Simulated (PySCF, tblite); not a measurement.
Isomers of C6H15FSi2, one GFN2-xTB conformer each. Single-point energies are computed at PBE0/pcSseg-1 (PySCF, gas phase, no added dispersion term), electronic only.

Question: Rank them by PBE0/pcSseg-1 energy, lowest first (kJ/mol).
A. `[CH3:1][SiH2:2][CH2:3][C@@H:4]1[CH2:5][CH2:6][SiH2:7][C@@H:8]1[F:9]` with C1–Si2–C3–C4 167°, Si2–C3–C4–C5 179°, C3–C4–C5–C6 -176°, C4–C5–C6–Si7 39°, C5–C6–Si7–C8 -15°, C6–Si7–C8–F9 106°
B. `[CH3:1][CH2:2]/[C:3](=[CH:4]/[SiH2:5][CH2:6][F:7])[CH2:8][SiH3:9]` with C1–C2–C3–C4 -68°, C3–C4–Si5–C6 -176°, C4–Si5–C6–F7 -179°, C2–C3–C8–Si9 -77°
C. `[CH3:1][CH2:2][Si@@H:3]1[CH2:4][C@@H:5]([F:6])[CH2:7][C@@H:8]1[SiH3:9]` with C1–C2–Si3–C4 -175°, C2–Si3–C4–C5 -136°, Si3–C4–C5–F6 -79°, C4–C5–C7–C8 -50°, C5–C7–C8–Si9 165°

Answer: C (0.0), A (29.0), B (148.8).

As drawn, the highest has a C=C bond outside aromatic rings, which the lowest lacks. GFN2-xTB itself gives, in the same order: 0.0, 6.5, 73.8. Both levels put the same isomer lowest; measured from each level's own lowest isomer, the values differ by up to 75.0 kJ/mol (CC/C(=C/[SiH2]CF)C[SiH3]: 73.8 against 148.8).

Which frontier levels, dipoles and rotational constants go with these structures?

| SMILES | HOMO (eV, PBE0/pcSseg-1) | LUMO (eV) | dipole (D) | A, B, C (MHz) |
| --- | --- | --- | --- | --- |
| CC[Si@@H]1C[C@@H](F)C[C@@H]1[SiH3] | -8.10 | 0.72 | 1.83 | 1423, 887.0, 615.5 |
| C[SiH2]C[C@@H]1CC[SiH2][C@@H]1F | -7.92 | 0.64 | 1.78 | 2531, 568.4, 515.0 |
| CC/C(=C/[SiH2]CF)C[SiH3] | -7.11 | -0.51 | 3.24 | 1653, 498.9, 424.2 |

What happens when harmonic zero-point energies from GFN2-xTB frequencies are added?

```json
{"SMILES": "CC[Si@@H]1C[C@@H](F)C[C@@H]1[SiH3]", "ZPE (kJ/mol)": "499.7", "electronic (kJ/mol)": "0.0", "with ZPE (kJ/mol)": "0.0"}
{"SMILES": "C[SiH2]C[C@@H]1CC[SiH2][C@@H]1F", "ZPE (kJ/mol)": "497.9", "electronic (kJ/mol)": "29.0", "with ZPE (kJ/mol)": "27.2"}
{"SMILES": "CC/C(=C/[SiH2]CF)C[SiH3]", "ZPE (kJ/mol)": "484.8", "electronic (kJ/mol)": "148.8", "with ZPE (kJ/mol)": "134.0"}
```

The zero-point energies span 14.9 kJ/mol. The order is unchanged.

Wall-clock times with 24 atoms in the input: PBE0/pcSseg-1 NMR shielding in PySCF (3 runs), 1.7 to 2.2 min each. They ran on one thread of Arm Neoverse N1. Each time covers all that its run computed. The hosts were shared with other jobs, which can slow a run.
